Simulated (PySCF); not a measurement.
## Working out the ionisation energy of Sm

Sm [Xe] 4f6 6s2 (7F) → Sm⁺ [Xe] 4f6 6s1 (8F). All numbers are calculated (PySCF 2.14, the spin-free X2C one-electron Hamiltonian (Gaussian nucleus), in ANO-RCC-VTZP (8s7p5d3f2g1h, 104 functions)). Frozen: [Kr] 4d10. Energies in hartree (1 hartree = 27.21139 eV):

```csv
part,Sm (lower),Sm⁺ (upper)
UHF,-10422.324182,-10422.155511
CCSD correlation,-0.497621,-0.465895
(T),-0.021613,-0.017879
```

Problem. What does Hartree-Fock give?

Solution. (-10422.155511) − (-10422.324182) = 0.168671 hartree = 4.590 eV.

Problem. What do CCSD and CCSD(T) give?

Solution. The CCSD correlation energies differ by 0.031726 hartree = 0.863 eV and the triples by 0.003734 hartree = 0.102 eV, so CCSD gives 5.453 eV and CCSD(T) 5.555 eV.

Measured between the centres of the two terms (NIST): 5.626 eV, so CCSD(T) (valence) is off by -0.071 eV.

What remains against the reference includes basis incompleteness, the frozen core and higher excitations.

Of two of the runs behind this (PySCF), the shorter needed 38 s of wall time and the longer 46 s, on 2 threads of Arm Neoverse V2. The hosts were shared with other jobs. Work shared with other runs, such as the integrals, isn't counted.
